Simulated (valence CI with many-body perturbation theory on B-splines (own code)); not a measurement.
# Cn72+: E2, M1 decay

Computed by valence CI with perturbative core correlation (CI+MBPT): four valence electrons over a frozen Dirac-Fock core [Kr], radial functions for each j: 9 s, 9 p, 10 d, 8 f, 5 g, 3 h, 1 i, with the one-electron correlation potential Σ1 (screened to all orders), the two-electron term Σ2, the three-electron term Σ3, Breit, model QED; selected single and double excitations, second order for the rest (own B-spline code, finite nucleus).

The last digits are not significant, and no measured levels were compared; by estimate large intervals hold to a few tenths of a per cent, small ones and those within an open d or f shell to about a per cent. The list stops below the first excitations out of the core. Only levels of the ground parity were solved; by the run's estimate the other parity begins above the list, which can be wrong where configurations are misplaced. The start configuration was taken from a lighter ion of the sequence.

Lines 1 to 5 of 5 in falling wavelength, among levels below 252.86 eV, chosen from the decays that carry over 1 % of a level's rate. Wavelengths and rates use the calculated energies. Electric multipoles are in the length gauge, E1 and E2 with the static RPA response of the core. Weak lines are less certain than strong ones. Lines between different terms over intervals too small for the method are left out, as are lines whose strength nearly cancels. Branching is blank where the lifetime is uncertain.

Levels are named by their leading jj configuration (3d3/2^4 stands for four electrons in 3d with j = 3/2), which in mixed levels can hold well under half, so a name can repeat and another be missing.

```
λ vac (Å)                Upper                Lower  Type   A (s⁻¹)  Branch %
     6543  (4d3/2^3 4d5/2) J=3  (4d3/2^3 4d5/2) J=2    M1  2.82e+01          
     2547  (4d3/2^3 4d5/2) J=3  (4d3/2^3 4d5/2) J=4    M1  3.68e+02          
     1065  (4d3/2^3 4d5/2) J=2  (4d3/2^3 4d5/2) J=1    M1  7.21e+03       6.4
    81.55  (4d3/2^3 4d5/2) J=1        (4d3/2^4) J=0    M1  4.10e+07     100.0
    75.75  (4d3/2^3 4d5/2) J=2        (4d3/2^4) J=0    E2  1.06e+05      93.6
```

Cost: the run behind this took 78 s of wall time on one thread of Arm Neoverse V1. The host was shared, so the time is rough.
